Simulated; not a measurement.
`C[C](=O)[GaH2]` → `[GaH2][CH]1CO1`  (isomerisation)

Gas-phase electronic energies from the program, PBE0-D4/def2-TZVP geometries. CCSD(T)/CBS is the MP2 limit (def2-TZVPP, def2-QZVPP) plus CCSD(T) − MP2 in def2-TZVPP, frozen cores. Functionals use def2-TZVPP. B3LYP here is the variant with VWN-RPA as its local correlation; programs differ in this. For Ga outer-core shells are correlated without core-valence functions, which leaves a few kJ/mol of doubt a bond. Scalar relativity is left out up to krypton.

**Question.** Is it downhill or uphill in electronic energy at CCSD(T)/CBS, and by how much? (An estimate is asked.)

**Answer.** Computed: Uphill: ΔE = +25.7 kcal/mol.

**Question.** What do these levels give: PBE-D4, PBE0-D4, B3LYP-D4, r2SCAN0-D4, revPBE, BLYP, BHLYP, LC-ωPBE, RPA@PBE/def2-TZVPP, CCSD/def2-SVP, HF/def2-TZVPP, MP2/CBS(def2)? (An estimate is asked.)

**Answer.** The calculation gave: PBE-D4 26.2, PBE0-D4 24.2, B3LYP-D4 28.5, r2SCAN0-D4 24.7, revPBE 26.7, BLYP 30.6, BHLYP 27.3, LC-ωPBE 22.2, RPA@PBE/def2-TZVPP 25.2, CCSD/def2-SVP 28.1, HF/def2-TZVPP 29.1, MP2/CBS(def2) 24.0 kcal/mol.

Largest T1 diagnostic among the species: 0.017.

From r2SCAN to r2SCAN0 (25 % exact exchange), in def2-TZVPP and without D4, ΔE moves by −1.8 kcal/mol. Leaving LDA and LC-ωPBE aside and taking each functional with its dispersion term where it has one, the values, not all of them listed here, spread over 7.0 kcal/mol, from PBE-QIDH to BLYP-D4. LDA lies −2.4 kcal/mol from PBE without D4. In def2-TZVPP, CCSD(T) changes the Hartree–Fock value by −3.3 kcal/mol (the triples alone add +0.3 kcal/mol) and MP2 changes it by −5.0 kcal/mol.

Wall times of runs on species here (9 atoms): BLYP-D4/def2-TZVPP single point (2 runs), 2.2 to 2.5 s each; LC-wPBE/def2-TZVPP single point (2 runs), 3 to 3.3 s each; B3LYP-D4/def2-TZVPP single point (2 runs), 4.9 to 5.5 s each; CCSD(T)/def2-SVP single point (2 runs), 6.5 to 8 s each; PBE0-D4/def2-TZVP relaxation (2 runs), 1.7 min each; PBE0-D4/def2-TZVP vibrational analysis (2 runs), 2.4 to 2.6 min each. They ran on 2 threads of Arm Neoverse V2. The hosts were shared, and the program was a development build.
